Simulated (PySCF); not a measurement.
TiB3H5N3Cl3O

TiB3H5N3Cl3O is a molecule, neutral, singlet. The structure, one conformer, was relaxed in the gas phase by PBE0-D3(BJ)/def2-SVP. No frequency run checks that it is a minimum.

SMILES: [Cl][Ti]([Cl])([Cl])[O]B1NBNBN1

```xyz
16

N     0.612   -0.032   -0.915
B     1.617   -1.038   -1.036
N     1.740   -1.972    0.036
B     0.915   -1.938    1.199
N    -0.079   -0.914    1.268
B    -0.236    0.035    0.223
O    -1.219    1.029    0.315
Ti   -2.029    2.461   -0.209
Cl   -1.059    3.044   -2.078
Cl   -1.774    4.012    1.293
Cl   -4.132    2.030   -0.551
H     0.494    0.654   -1.652
H     2.331   -1.094   -2.009
H     2.448   -2.692   -0.031
H     1.047   -2.739    2.093
H    -0.684   -0.858    2.077
```
Atoms count from 1 in this order.

Shieldings: GIAO PBE0/pcSseg-1. Shifts are against computed references at the same level: H TMS (σ 31.27 ppm). Core levels by delta-SCF with SCAN, pcX-2 on the ionised atom and pcseg-1 elsewhere, spin-free X2C; from the vacuum level, for chosen atoms.

**Question.** Give the shieldings and core levels atom by atom.

**Answer.** 
| atoms | bonded to | σ (ppm) | δ (ppm) | core level (eV) |
| --- | --- | --- | --- | --- |
| N1 | 2 B + 1 H | 138.2 | - | 1s 404.91 |
| B2 | 2 N + 1 H | 71.6 | - | 1s 196.08 |
| N3 | 2 B + 1 H | 121.7 | - | - |
| B4 | 2 N + 1 H | 71.6 | - | - |
| N5 | 2 B + 1 H | 145.3 | - | 1s 404.96 |
| B6 | 2 N + 1 O | 78.8 | - | 1s 197.29 |
| O7 | 1 B + 1 Ti | -168.5 | - | 1s 538.33 |
| Ti8 | 3 Cl + 1 O | -665.8 | - | - |
| Cl9 | 1 Ti | 192.9 | - | - |
| Cl10 | 1 Ti | 137.5 | - | - |
| Cl11 | 1 Ti | 135.1 | - | - |
| H12 | 1 N | 25.48 | 5.78 | - |
| H13 | 1 B | 26.44 | 4.82 | - |
| H14 | 1 N | 25.68 | 5.58 | - |
| H15 | 1 B | 26.47 | 4.80 | - |
| H16 | 1 N | 26.65 | 4.62 | - |

Values are those of this one static structure; atoms that internal rotation interchanges would show their mean in an NMR spectrum.

The core-hole state of B2 is spin-contaminated (⟨S²⟩ 0.81 against 0.75 for a pure doublet), so that value and differences from it are less sure.

**Question.** By CAM-B3LYP/def2-SVPD (TDDFT singlets, Tamm-Dancoff triplets, ionisation by delta-SCF), where does absorption start, and what does vertical ionisation take?

**Answer.** The lowest singlet lies at 4.59 eV (f 0.005), the strongest of the first 6 at 4.81 eV (f 0.041), the lowest triplet at 4.35 eV; vertical ionisation takes 10.35 eV.

The 3 runs behind this took 18 min in all, one thread each of Arm Neoverse V2 on a shared host, launched as `OMP_NUM_THREADS=1 python cluster_run.py task.json out`.
